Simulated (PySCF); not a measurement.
Ionisation energy of Lr⁵⁹⁺ by level of theory

Lr⁵⁹⁺ [Kr] 4d8 [4d3/2^4 4d5/2^4, M_J = 4] → Lr⁶⁰⁺ [Kr] 4d7 [4d3/2^4 4d5/2^3, M_J = 9/2], as a difference of total energies. Calculation: PySCF 2.14, in an uncontracted even-tempered set (16 s from 10 bohr⁻², ratio 2.8; 14 p from 13 bohr⁻², ratio 2.8; 9 d from 13 bohr⁻², ratio 2.8; 3 f from 55 bohr⁻², ratio 3); the two-component X2C-1e Hamiltonian. Correlated levels: [Ar] 3d10 frozen; the 88 highest virtual spinors dropped. "Screened" scales the spin-orbit matrix elements by Boettger's factors to mimic the two-electron term; Breit and QED terms are absent.

```json
{"method": "GHF (spin-free)", "ionisation energy (eV)": "3946.2"}
{"method": "GMP2 (spin-free)", "ionisation energy (eV)": "3946.7"}
{"method": "GHF (screened spin-orbit)", "ionisation energy (eV)": "3904.2"}
{"method": "GMP2 (screened spin-orbit)", "ionisation energy (eV)": "3904.5"}
```

Breit and QED terms and the two-electron picture change are absent.

The spin-free rows relax to the high-spin LS determinant and lack the spin-orbit shift.

The labels give the starting determinants; with spin-orbit coupling the two ends relaxed to ⟨J²⟩ = 20.00, ⟨L²⟩ = 13.75, ⟨S²⟩ = 2.07 and ⟨J²⟩ = 24.75, ⟨L²⟩ = 16.95, ⟨S²⟩ = 2.72.

For comparison: 3906 ± 7 eV (theoretical estimate listed by NIST; NIST Atomic Spectra Database, ionization energies).
